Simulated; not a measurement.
A set of 12 reactions (group exchange), with CCSD(T)/CBS values in kJ/mol:

```json
{"reaction": "`[F][Al]([Cl])[Cl]` + `C[SiH2]Cl` → `C[SiH](Cl)[Al]([F])[Cl]` + HCl", "ΔE": "152.3"}
{"reaction": "`CN(C)N` + `[SiH2]1[SiH2][SiH2]1` → `C[SiH]1[SiH2][SiH2]1` + `CNN`", "ΔE": "-49.0"}
{"reaction": "`[SbH2][TeH]` + `CC` → `CC[TeH]` + `[SbH3]`", "ΔE": "117.3"}
{"reaction": "`C[Si](Cl)(Cl)I` + `C=C=C(C)S` → `C[Si](S)(Cl)Cl` + `C=C=C(C)I`", "ΔE": "19.2"}
{"reaction": "`CBP` + `[SiH3][AlH][Cl]` → `P[SiH2][AlH][Cl]` + `BC`", "ΔE": "6.8"}
{"reaction": "`[CH3][In]([NH2])[O][SiH3]` + `CC(=O)C(F)F` → `O=C([SiH3])C(F)F` + `C[O][In]([CH3])[NH2]`", "ΔE": "225.1"}
{"reaction": "`C[SiH]1N=C1N` + `CC(C)S` → `NC1=N[SiH]1S` + `CC(C)C`", "ΔE": "-68.0"}
{"reaction": "`C[BH][GeH3]` + `NC(=O)C=O` → `O=C[BH][GeH3]` + `CC(N)=O`", "ΔE": "26.9"}
{"reaction": "`[NH2][AlH][AlH2]` + `[SiH3]B1C[SiH2]1` → `[AlH2][CH]1[SiH2]B1[SiH3]` + `[NH2][AlH2]`", "ΔE": "-93.4"}
{"reaction": "`[SiH3][CH2][GeH2][SH]` + `CF` → `F[CH2][GeH2][SH]` + `C[SiH3]`", "ΔE": "24.4"}
{"reaction": "`ClB1C[SiH]1[GeH3]` + `C=C=CC` → `C=C=C[CH2][GeH3]` + `ClB1C[SiH2]1`", "ΔE": "41.5"}
{"reaction": "`[OH][Ti]([OH])([OH])[Cl]` + `FC(F)I` → `[OH][Ti]([OH])([OH])[I]` + `FC(F)Cl`", "ΔE": "1.9"}
```

Computed with an electronic-structure code on PBE0-D4/def2-TZVP structures; ΔE is electronic, products minus reactants. CCSD(T)/CBS adds triple-zeta CCSD(T) − MP2 to the extrapolated MP2 energy (def2 sets, frozen cores). This one scheme is used for every species. DFT in def2-TZVPP. B3LYP here is the variant with VWN-RPA as its local correlation; programs differ in this. def2 core potentials past Kr. For Ge, I, In, Sb, Te, Ti outer-core shells are correlated without core-valence functions, which leaves a few kJ/mol of doubt a bond. Scalar relativity is left out up to krypton. Each species was taken in one conformer, which may not be the lowest. Close contacts that the SMILES don't draw, and that count in the energies: H···Al 1.99 Å in `[AlH2][CH]1[SiH2]B1[SiH3]`.

Give the mean, mean absolute and largest difference (level minus CCSD(T)/CBS, kJ/mol) for: r2SCAN-D4, PBE0-D4, ωB97X-V, B2PLYP, PBE0, B3LYP, MP2/def2-TZVPP, CCSD/def2-TZVPP, HF/def2-QZVPP, MP2/def2-QZVPP, SCS-MP2/def2-QZVPP, HF/CBS(def2), MP2/CBS(def2), CCSD/CBS(def2). (An estimate is asked.)

The program gave:
```csv
level,mean,mean absolute,largest
r2SCAN-D4,-0.8,3.4,-8.2
PBE0-D4,-0.9,4.4,-13.7
ωB97X-V,-0.2,2.5,-6.4
B2PLYP,0.1,2.3,-7.9
PBE0,-0.3,5.0,-10.2
B3LYP,0.9,5.1,14.2
MP2/def2-TZVPP,-1.0,4.7,-11.1
CCSD/def2-TZVPP,0.1,3.1,-8.3
HF/def2-QZVPP,6.1,8.8,23.9
MP2/def2-QZVPP,-0.2,4.7,-13.4
SCS-MP2/def2-QZVPP,0.4,3.0,9.4
HF/CBS(def2),6.1,8.8,24.1
MP2/CBS(def2),0.2,5.4,-14.5
CCSD/CBS(def2),1.4,1.8,4.3
```

The largest T1 diagnostic in the set is 0.024, for `[OH][Ti]([OH])([OH])[Cl]` (customary mark 0.02).

CCSD(T)/CBS is a level of theory with its own doubt, and the functionals carry their triple-zeta basis error, so these figures describe this set and don't rank the functionals.

Wall-clock times of runs on species here (2 to 14 atoms): PBE0-D4/def2-TZVPP single point (48 runs), 0.2 to 7.5 s each on 2 to 4 threads, plus one NVIDIA H100 GPU for 4 of the runs; r2SCAN-D4/def2-TZVPP single point (48 runs), 0.6 to 15 s each on 2 to 4 threads, plus one NVIDIA H100 GPU for 4 of the runs; CCSD(T)/def2-QZVPP single point (9 runs), 0.95 s to 4.8 min each on 2 to 4 threads, plus one NVIDIA H100 GPU for 3 of the runs; MP2/def2-QZVPP single point (38 runs), 3.4 to 44 s each on 2 to 4 threads, plus one NVIDIA H100 GPU for 3 of the runs; CCSD(T)/def2-TZVPP single point (48 runs), 0.25 s to 7.1 min each on 2 to 4 threads, plus one NVIDIA H100 GPU for 5 of the runs; PBE0-D4/def2-TZVP vibrational analysis (37 runs), 1.5 s to 5.9 min each on 2 to 4 threads, plus one NVIDIA H100 GPU for 3 of the runs. They ran on various AMD EPYC, Arm Neoverse and Intel Xeon processors (where recorded). Some hosts and some GPUs were shared with other jobs. The program was a development build.
